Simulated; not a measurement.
Someone proposes this structure and relaxes it. HfF2Cl2, start shape: square planar, trans Cl/F, Cl/F.

```xyz
5

Hf    -0.0920    -0.0920     0.0000
Cl     2.7381    -0.0920     0.0000
Cl    -0.0920     2.7381     0.0000
F     -2.4623    -0.0920     0.0000
F     -0.0920    -2.4623     0.0000
```
Charge 0, spin multiplicity 1.

Calculation: PBE0/def2-TZVP with def2 ECPs, restricted.

After 8 energy evaluations the energy has fallen by 125.9 kcal/mol and the intended bonds are there, in a shape that is square planar, trans Cl/F, Cl/F. The end point (C2v): first-order saddle, 150i cm⁻¹. The lowest imaginary mode moves mainly F4, F5. The symmetry of the start probably held the run here.
Displaced along the imaginary mode, the structure relaxes by a further 50.6 kcal/mol and now the bonds are those of the previous point, in a shape that is tetrahedral (now against before: Cl–Hf 2.33 against 2.38 Å; sorted bond angles differing by up to 68°). The end point (C2v): minimum.

Final distances Hf1–Cl2 2.332 Å, Hf1–Cl3 2.332 Å, Hf1–F4 1.886 Å, Hf1–F5 1.886 Å; angles at Hf1 108, 109, 109, 109, 109, 111°.

Spin–orbit coupling is left out, which matters for heavy atoms. Bonds are judged by distance (1.2 times the sum of covalent radii, 1.32 for bridging hydrogen, 1.5 where pieces are held stiffly; atoms across a flat four-ring of two O, N, S or halogen bridges, and doubly bridged s-block atoms, are not joined).
